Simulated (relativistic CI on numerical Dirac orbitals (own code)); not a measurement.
## Np18+: q coefficients

These numbers are calculated, not measured: Dirac-Coulomb-Breit CI, separate exchange-only KLI orbitals for each configuration, derivatives by finite differences, unscaled Slater integrals, QED left out (own radial code, finite nucleus).

Configuration list (outside the closed core [Kr] 4d10 4f14): 5s²5p⁶5d⁷, 5s²5p⁶5d⁶5f, 5s²5p⁵5d⁸, 5s²5p⁶5d⁶6s, 5s²5p⁴5d⁹, 5s5p⁶5d⁸, 5s²5p⁶5d⁵6s², 5s²5p⁶5d⁶6d. Levels of other configurations are missing.

With x = (α/α₀)² − 1 an excitation energy changes as ω = ω₀ + qx; K = 2q/ω₀ is the relative enhancement. Terms are leading LS components, so labels can repeat.

Lowest level 5s²5p⁶5d⁷ ⁴F9/2.

| Level | ω₀ (cm⁻¹) | q (cm⁻¹) |
| --- | --- | --- |
| 5s²5p⁶5d⁷ ²P3/2 | 19920 | -437.3 |
| 5s²5p⁶5d⁷ ²D5/2 | 31055 | 4208 |
| 5s²5p⁶5d⁷ ⁴F7/2 | 74266 | 80650 |
| 5s²5p⁶5d⁷ ⁴F3/2 | 90103 | 80910 |
| 5s²5p⁶5d⁷ ²H9/2 | 90168 | 77570 |
| 5s²5p⁶5d⁷ ⁴P5/2 | 93849 | 82740 |
| 5s²5p⁶5d⁷ ⁴P1/2 | 97090 | 80010 |
| 5s²5p⁶5d⁷ ²H11/2 | 106834 | 78640 |
| 5s²5p⁶5d⁷ ²G7/2 | 114368 | 82720 |
| 5s²5p⁶5d⁷ ²F5/2 | 123487 | 75970 |
| 5s²5p⁶5d⁷ ²D3/2 | 151855 | 86320 |
| 5s²5p⁶5d⁷ ⁴F5/2 | 163935 | 158000 |
| 5s²5p⁶5d⁷ ⁴P3/2 | 169863 | 155500 |

At this charge energies of transitions that change n are usually good to better than 1 %, and those within a shell (Δn = 0) to a few per cent. Terms inside the open d or f shell come out too wide with unscaled integrals, by 10 to 20 % near the neutral atom and by less at high charge.

(1) Which transition from the lowest level has the largest |K|?

## Answers

(1) 5s²5p⁶5d⁷ ⁴F7/2 at 74266 cm⁻¹, K = 2.17.
